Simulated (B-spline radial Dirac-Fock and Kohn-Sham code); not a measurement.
Mt⁸⁴⁺: scattering cross sections and density moments

System: the Mt⁸⁴⁺ ion in the configuration [Ar] 3d7 (predicted ground configuration).

Level of theory: relativistic Hartree-Fock (Dirac-Fock) wave functions, averaged over the configuration; a radial atomic solver.

* Sum of ⟨r⟩: 2.004 bohr
* Sum of ⟨r²⟩: 0.2297 bohr²
* Sum of ⟨1/r⟩: 837.36 per bohr
* Langevin diamagnetic susceptibility: -0.182 × 10⁻⁶ cm³/mol
* Lamb shielding (α²/3)Σ⟨1/r⟩: 14860 ppm

Coherent scattering is the Thomson cross section weighted by f₀², without anomalous dispersion; incoherent scattering is Klein-Nishina weighted by S. The Lamb formula is the non-relativistic shielding expression. Electron correlation is left out. A dash stands where the photon energy is too low for the impulse approximation behind that column.

```
hν (keV)  coherent (b)  incoherent (b)  incoherent per electron (b)
       5         411.2               –                            –
 17.4793         365.6               –                            –
      20         352.2               –                            –
      30         293.8               –                            –
      50         190.5               –                            –
     100         79.62           6.225                        0.249
     200         28.36           7.251                        0.290
     500         6.042           6.381                        0.255
```

Incoherent scattering overtakes coherent scattering between 200 and 500 keV.

Values without a named source are computed, but for edge energies of neutral atoms, which are taken from tables.
